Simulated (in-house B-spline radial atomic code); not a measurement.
Whole-atom quantities along the 55-electron series, configuration [Kr] 4d10 4f9. Computed with a radial B-spline atomic code at the basis-set limit: non-relativistic Hartree-Fock, average of the configuration, point nuclei.

This level leaves out relativity, spin-orbit splitting included, which matters for heavy ions.

```
  ion   Z  E/Z² (Eh)  Σ<r²> (bohr²)  n(0)/Z³ (bohr⁻³)  Lamb diamagnetic shielding (ppm)  repulsion over attraction
Hg25+  80    -2.8338         6.2497           0.71745                           9240.18                    0.12899
Tl26+  81    -2.8442          5.992           0.71777                            9377.1                     0.1278
Pb27+  82    -2.8544          5.751           0.71809                           9513.98                    0.12661
Bi28+  83    -2.8644          5.525           0.71841                           9650.84                    0.12545
Po29+  84    -2.8742         5.3129           0.71872                           9787.68                     0.1243
At30+  85    -2.8838         5.1134           0.71902                            9924.5                    0.12316
Rn31+  86    -2.8933         4.9255           0.71932                           10061.3                    0.12204
Fr32+  87    -2.9025         4.7482           0.71961                           10198.1                    0.12094
Ra33+  88    -2.9116         4.5808            0.7199                           10334.8                    0.11985
Ac34+  89    -2.9206         4.4225           0.72018                           10471.6                    0.11878
Th35+  90    -2.9293         4.2725           0.72045                           10608.3                    0.11773
Pa36+  91    -2.9379         4.1304           0.72073                             10745                    0.11669
 U37+  92    -2.9464         3.9955           0.72099                           10881.7                    0.11566
Np38+  93    -2.9547         3.8673           0.72125                           11018.4                    0.11465
Pu39+  94    -2.9628         3.7454           0.72151                           11155.1                    0.11366
Am40+  95    -2.9709         3.6294           0.72176                           11291.8                    0.11268
Cm41+  96    -2.9787         3.5188           0.72201                           11428.4                    0.11171
Bk42+  97    -2.9865         3.4134           0.72226                           11565.1                    0.11076
Cf43+  98    -2.9941         3.3128            0.7225                           11701.7                    0.10982
```

Question: With what power of Z does the column «Σ<r²> (bohr²)» change over this range?

Answer: A fit of the logarithm of its size against log Z from Z = 80 to 98 has slope -3.12. Unscreened non-relativistic hydrogenic orbitals would give -2.

Time and hardware: 19 timed runs behind this took 0.05 to 0.1 s of wall time each (median 0.09 s), on one thread (processor not recorded).
